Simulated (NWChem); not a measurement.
|  | SMILES | formula | geometry optimised at |
|---|---|---|---|
| A | CC(C)(C)Cl | C4H9Cl | PBE0/def2-SVP |
| B | O=C[SiH](F)F | CH2F2OSi | PBE-D3(BJ)/def2-SVP |
| C | Cl[Si@H](CN)F | CH5ClFNSi | B3LYP/6-31G* (spherical d) |
| D | [F][Sr][F] | SrF2 | PBE0/def2-SVP |

### Question
Rank by dipole moment, lowest first, as NWChem gives it at LDA (Slater exchange, VWN5)/def2-SVP; def2 core potentials past Kr. Flexible species stand in one conformer each, which need not be the lowest.

### Answer
B (0.33 D), C (1.52 D), A (1.91 D), D (5.58 D)
